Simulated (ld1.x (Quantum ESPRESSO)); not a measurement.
**Building the PAW potential for actinium (PBE, fully relativistic).**

The input file (ld1.x (Quantum ESPRESSO) 7.5):

```
&input
   title='Ac', zed=89., rel=2, dft='PBE', iswitch=3,
   config='[Rn] 5f0 6d1 7s0 7p0', rel_dist='average',
   nld=7, rlderiv=4.30, eminld=-4.0, emaxld=5.0, deld=0.02
 /
 &inputp
   pseudotype=3, lpaw=.true., tm=.true., lloc=-1, rcloc=2.00,
   nlcc=.true., new_core_ps=.true.,
   which_augfun='PSQ', rmatch_augfun_nc=.true.,
   file_pseudopw='Ac.UPF', file_wfcaegen='ae.wfc', file_wfcncgen='nc.wfc', file_beta='beta', file_chi='chi', file_wfcusgen='us.wfc'
 /
8
7S  1  0   0.00   0.00  2.00  2.00  0.0
7S  1  0   0.00   1.45  2.00  2.00  0.0
6P  2  1   6.00   0.00  2.85  3.95  0.0
7P  3  1   0.00   0.00  2.85  3.95  0.0
6D  3  2   1.00   0.00  2.85  3.05  0.0
6D  3  2   0.00  -0.25  2.85  3.05  0.0
5F  4  3   0.00   0.00  1.55  2.00  0.0
5F  4  3   0.00   1.90  1.55  2.00  0.0
 &test
   configts(1)='5f0 6p6 6d1 7s0 7p0'
 /
```

Command:

```bash
ld1.x < Ac.in > Ac.out
```

The program printed (shortened: banner, matrices, multipoles, cross overlaps and the repeated all-electron block are left out):

```
[... start of the log left out ...]
     Wfc 7P LC norm =  0.99996492 SC norm =  0.00003481 missing  0.00000026
     Speed at rcutus      0.422 a.u.,  v/c =  0.003078,  (v/c)^2 =  0.00000947

     Wfc 7P LC norm =  0.99996999 SC norm =  0.00002745 missing  0.00000256
     Speed at rcutus      0.408 a.u.,  v/c =  0.002975,  (v/c)^2 =  0.00000885

     Wfc 6D LC norm =  0.99992784 SC norm =  0.00007210 missing  0.00000006
     Speed at rcutus      0.564 a.u.,  v/c =  0.004114,  (v/c)^2 =  0.00001692

     Wfc 6D LC norm =  0.99993254 SC norm =  0.00006638 missing  0.00000108
     Speed at rcutus      0.583 a.u.,  v/c =  0.004251,  (v/c)^2 =  0.00001807

     Wfc 5F LC norm =  0.99980242 SC norm =  0.00019758 missing  0.00000000
     Speed at rcutus      1.071 a.u.,  v/c =  0.007818,  (v/c)^2 =  0.00006112

     Wfc 5F LC norm =  0.99981246 SC norm =  0.00018728 missing  0.00000026
     Speed at rcutus      1.086 a.u.,  v/c =  0.007926,  (v/c)^2 =  0.00006283
      Wfc-us  6P rcutus= 3.902  Estimated cut-off energy=     6.05 Ry
      Wfc-us  6P rcutus= 3.902  Estimated cut-off energy=     5.91 Ry
      Wfc-us  7P rcutus= 3.902  Estimated cut-off energy=     4.85 Ry
      Wfc-us  7P rcutus= 3.902  Estimated cut-off energy=     4.64 Ry
      Wfc-us  6D rcutus= 3.038  Estimated cut-off energy=    12.42 Ry
      Wfc-us  6D rcutus= 3.038  Estimated cut-off energy=    12.35 Ry
      Wfc-us  6D rcutus= 3.038  Estimated cut-off energy=    15.50 Ry
      Wfc-us  6D rcutus= 3.038  Estimated cut-off energy=    14.86 Ry
      Wfc-us  5F rcutus= 1.986  Estimated cut-off energy=    39.68 Ry
      Wfc-us  5F rcutus= 1.986  Estimated cut-off energy=    39.61 Ry
      Wfc-us  5F rcutus= 1.986  Estimated cut-off energy=    68.35 Ry
      Wfc-us  5F rcutus= 1.986  Estimated cut-off energy=    67.95 Ry

 %%%%%%%%%%%%%%%%%%%%%%%%%%%%%%%%%%%%%%%%%%%%%%%%%%%%%%%%%%%%%%%%%%%%%%%%%%%%%%
     Error in routine invmat (1):
     error in DGETRF
 %%%%%%%%%%%%%%%%%%%%%%%%%%%%%%%%%%%%%%%%%%%%%%%%%%%%%%%%%%%%%%%%%%%%%%%%%%%%%%

     stopping ...
```

The run stopped because a PAW channel has rcut = rcutus, so it is not pseudised and its block of the matrix B = ⟨φ|χ⟩ is zero.

The run took about 0.18 s on one core of a shared server CPU.
